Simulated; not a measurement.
Ideal-gas functions of GeH$_{5}$NOS (`[NH2][GeH]([OH])[SH]`) at 400 K and 1 bar, from a frequency run at PBE0-D4/def2-TZVP.

Molar mass 139.72 g/mol, point group C1 (symmetry number 1), electronic degeneracy 1, moments of inertia 91.158, 187.005, 237.368 u Å². Harmonic wavenumbers (cm⁻¹, unscaled): 72, 131, 193, 207, 222, 289, 392, 517, 679, 693, 724, 735, 770, 900, 942, 1570, 2163, 2714, 3571, 3671, 3894.

Use S(trans) = R[1.5 ln M + 2.5 ln T − 1.1517]; rotational temperatures θ = 24.2544 K / I; S(rot) = R[ln(√π/σ · √(T³/θAθBθC)) + 1.5]; for each mode x = 1.438777 ν̃/T, S = R[x/(eˣ − 1) − ln(1 − e⁻ˣ)] and H = RT x/(eˣ − 1); 1 cm⁻¹ = 0.0119627 kJ/mol; R = 8.31446 J/(mol·K).

Problem. By hand: the entropy, in J/(mol·K).

Solution. Translation 176.6. Rotation: θ = 0.2661, 0.1297, 0.1022 K, giving 115.4. Vibration, mode by mode: 19.57, 14.65, 11.51, 10.96, 10.40, 8.36, 6.11, 4.26, 2.69, 2.59, 2.37, 2.30, 2.08, 1.43, 1.27, 0.20, 0.03, 0.01, 0.00, 0.00, 0.00, in all 100.8. Electronic 0.0. Sum 392.8 J/(mol·K).

Problem. By hand: H − E and G − E in kJ/mol, counted from the electronic energy.

Solution. Zero-point energy ½ × 25049 × 0.0119627 = 149.8; thermal vibration 21.2; translation, rotation and pV give 4 RT = 13.3. H − E = 184.3 kJ/mol, and G − E = 184.3 − 400 × 392.8/1000 = 27.2 kJ/mol.

Vibration gives 26 % of the entropy, 34.2 J/(mol·K) of it from the modes under 150 cm⁻¹: soft modes count most, and the harmonic formula is weakest for them. The sum counts one conformer and one mirror image; others add a mixing term.

Wall-clock times of runs on this molecule (9 atoms): PBE0-D4/def2-TZVP relaxation, 29 s; PBE0-D4/def2-TZVP vibrational analysis, 1.9 min. They ran on 4 threads (processor not recorded). The program was a development build.
